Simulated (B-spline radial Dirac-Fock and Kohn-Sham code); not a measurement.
Form factor and incoherent scattering function of Es⁸³⁺

System: einsteinium as Es⁸³⁺, 1s2 2s2 2p6 3s2 3p4.

Level of theory: configuration-average Dirac-Fock orbitals; a B-spline atomic structure program. f₀ is the Fourier transform of the spherical electron density, S the Waller-Hartree incoherent function, and s = sin θ/λ.

```
s (Å⁻¹)      f₀      S
      0  16.000  0.000
   0.05  15.998  0.003
    0.1  15.990  0.012
   0.15  15.978  0.027
    0.2  15.961  0.047
   0.25  15.939  0.074
    0.3  15.912  0.106
   0.35  15.881  0.144
    0.4  15.845  0.187
   0.45  15.804  0.236
    0.5  15.758  0.290
    0.6  15.654  0.414
    0.7  15.532  0.557
    0.8  15.394  0.719
    0.9  15.240  0.897
      1  15.071  1.090
    1.1  14.888  1.296
    1.2  14.692  1.514
    1.4  14.267  1.977
    1.6  13.804  2.467
    1.8  13.313  2.969
      2  12.803  3.473
    2.5  11.506  4.690
      3  10.265  5.781
    3.5   9.159  6.721
      4   8.224  7.521
      5   6.839  8.797
      6   5.909  9.796
```

f₀ starts at the number of electrons, 16, and has fallen to half at s ≈ 4.16 Å⁻¹. The sum of ⟨r²⟩ over the electrons is 0.1329 bohr².

Values without a named source are computed, but for edge energies of neutral atoms, which are taken from tables.
